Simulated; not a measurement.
Species: Lu2+. Configuration: [Xe] 4f14 6s1 (the NIST ground configuration). All-electron calculation, scalar-relativistic Kohn-Sham, PBEsol, spin-polarised, spherical densities, finite nucleus; open shells are filled with parallel spins first (spin-orbit coupling, left out, can overturn this in heavy ions); Fermi nuclear charge, rms radius 5.37 fm. Program: a radial shooting solver on a logarithmic mesh with Libxc functionals.

Normalised radial functions P(r) = r R(r), r in bohr:

r	5s down	4f up	6s down
0.001294	0.0677	0.0000	0.0251
0.001494	0.0754	0.0000	0.0279
0.00174	0.0841	0.0000	0.0312
0.002025	0.0936	0.0000	0.0347
0.002358	0.1036	0.0000	0.0384
0.002745	0.1142	0.0000	0.0423
0.003195	0.1252	0.0000	0.0464
0.00372	0.1362	0.0000	0.0505
0.00433	0.1470	0.0000	0.0545
0.005041	0.1570	0.0000	0.0582
0.005822	0.1651	0.0000	0.0612
0.006778	0.1716	0.0000	0.0636
0.007891	0.1749	0.0000	0.0648
0.009186	0.1739	0.0000	0.0644
0.01069	0.1671	0.0001	0.0619
0.01245	0.1532	0.0001	0.0568
0.01449	0.1309	0.0002	0.0485
0.01687	0.0989	0.0004	0.0366
0.01964	0.0567	0.0007	0.0210
0.02268	0.0076	0.0012	0.0027
0.02641	-0.0523	0.0020	-0.0194
0.03074	-0.1168	0.0035	-0.0433
0.03579	-0.1802	0.0058	-0.0668
0.04167	-0.2342	0.0097	-0.0868
0.04851	-0.2686	0.0158	-0.0995
0.05647	-0.2724	0.0256	-0.1008
0.06574	-0.2360	0.0406	-0.0872
0.07653	-0.1546	0.0634	-0.0569
0.08838	-0.0392	0.0946	-0.0140
0.1029	0.1085	0.1413	0.0408
0.1198	0.2555	0.2056	0.0951
0.1394	0.3642	0.2908	0.1350
0.1623	0.3953	0.3985	0.1458
0.189	0.3210	0.5277	0.1172
0.22	0.1397	0.6733	0.0488
0.2561	-0.1142	0.8253	-0.0460
0.2982	-0.3721	0.9694	-0.1408
0.3444	-0.5426	1.0834	-0.2010
0.4009	-0.5736	1.1642	-0.2063
0.4667	-0.4195	1.1932	-0.1406
0.5433	-0.1051	1.1677	-0.0156
0.6325	0.2939	1.0936	0.1353
0.7363	0.6786	0.9828	0.2680
0.8572	0.9607	0.8495	0.3407
0.9979	1.0889	0.7077	0.3266
1.162	1.0581	0.5684	0.2204
1.342	0.9143	0.4464	0.0501
1.562	0.6971	0.3331	-0.1699
1.818	0.4710	0.2385	-0.3879
2.117	0.2805	0.1631	-0.5615
2.464	0.1459	0.1060	-0.6609
2.869	0.0656	0.0649	-0.6737
3.34	0.0249	0.0369	-0.6029
3.888	0.0078	0.0190	-0.4721
4.526	0.0019	0.0087	-0.3232
5.227	0.0004	0.0037	-0.1990
6.086	0.0001	0.0013	-0.1034
7.085	0.0000	0.0004	-0.0456
8.248	0.0000	0.0001	-0.0167
9.601	0.0000	0.0000	-0.0049

5s down: eigenvalue -78.369 eV, 4 radial nodes at r = 0.0231, 0.0922, 0.240, 0.566 bohr, <r> = 1.17 bohr, 90 % of the charge inside 1.68 bohr. 4f up: eigenvalue -26.954 eV, 0 radial nodes, <r> = 0.720 bohr, 90 % of the charge inside 1.24 bohr. 6s down (empty): eigenvalue -16.840 eV, 5 radial nodes at r = 0.0231, 0.0921, 0.239, 0.552, 1.39 bohr, <r> = 3.01 bohr, 90 % of the charge inside 4.30 bohr.

The run behind this took 0.29 s (wall time) on one thread of Arm Neoverse V2. The host was shared with other jobs, which can slow a run.
